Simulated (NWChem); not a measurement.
```
        SMILES  formula       geometry optimised at
-  -----------  -------  --------------------------
A       CB(O)S   CH5BOS  B3LYP/6-31G* (spherical d)
B   [SH][SnH3]    SnH4S         PBE-D3(BJ)/def2-SVP
C  [MgH][SiH3]   MgSiH4         PBE-D3(BJ)/def2-SVP
D  [SnH3][CH3]    CH6Sn               PBE0/def2-SVP
```

### Question
Rank by dipole moment, lowest first, as NWChem gives it at RPBE/def2-TZVP; def2 core potentials past Kr. Flexible species stand in one conformer each, which need not be the lowest.

### Answer
C (0.54 D), D (0.81 D), B (1.47 D), A (2.08 D)
